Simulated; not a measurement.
Start from `S[SiH2][CH2][GeH3]` and change one atom or group to get `OC[SiH2]S`.

PBE0-D4/def2-TZVP geometries, multiplicity 1. Each molecule was computed in one conformer, which needn't be the lowest.

Scalar relativity is left out up to krypton.

| property | `S[SiH2][CH2][GeH3]` |
| --- | --- |
| LUMO energy (B3LYP/def2-TZVPP) / eV | 0.00 |
| ideal-gas entropy at 298 K and 1 bar (rigid rotor, harmonic PBE0-D4/def2-TZVP) / J/(mol·K) | 376 |
| LUMO energy (ωB97M-V/def2-TZVPP) / eV | 1.88 |
| HOMO energy (ωB97M-V/def2-TZVPP) / eV | -9.62 |
| HOMO–LUMO gap (PBE0/def2-TZVPP) / eV | 7.69 |
| size of the dipole moment (ωB97M-V/def2-TZVPP) / D | 1.72 |

Q: What does the change do to each property? (Best estimate.)

A: Computed: 
| property | `OC[SiH2]S` | shift |
| --- | --- | --- |
| LUMO energy (B3LYP/def2-TZVPP) / eV | 0.02 | 0.02 |
| ideal-gas entropy at 298 K and 1 bar (rigid rotor, harmonic PBE0-D4/def2-TZVP) / J/(mol·K) | 338 | -38 |
| LUMO energy (ωB97M-V/def2-TZVPP) / eV | 1.93 | 0.05 |
| HOMO energy (ωB97M-V/def2-TZVPP) / eV | -9.46 | 0.16 |
| HOMO–LUMO gap (PBE0/def2-TZVPP) / eV | 7.56 | -0.13 |
| size of the dipole moment (ωB97M-V/def2-TZVPP) / D | 2.60 | 0.88 |

The zero-point energy changes by -22.6 kJ/mol with -6 modes. Dipoles are sizes alone; their direction can turn. Modes under 60 cm⁻¹, often nearly free rotors, make the harmonic entropy too high.

Positive LUMOs are unbound, so they and the gaps depend on the basis.

B3LYP here is the variant with VWN-RPA as its local correlation; programs differ in this.

Wall-clock times of runs on species here (10 to 12 atoms): PBE0-D4/def2-TZVPP single point (2 runs), 2.2 to 2.7 s each; B97M-V/def2-TZVPP single point (2 runs), 5.5 to 6.5 s each; wB97M-V/def2-TZVPP single point (2 runs), 8.5 s each; PBE0-D4/def2-TZVP relaxation (2 runs), 24 to 25 s each; PBE0-D4/def2-TZVP vibrational analysis (2 runs), 94 s to 2.8 min each. They ran on 4 threads of Intel Xeon Platinum 8581C (where recorded). Some hosts were shared, so the times are rough. The program was a development build.
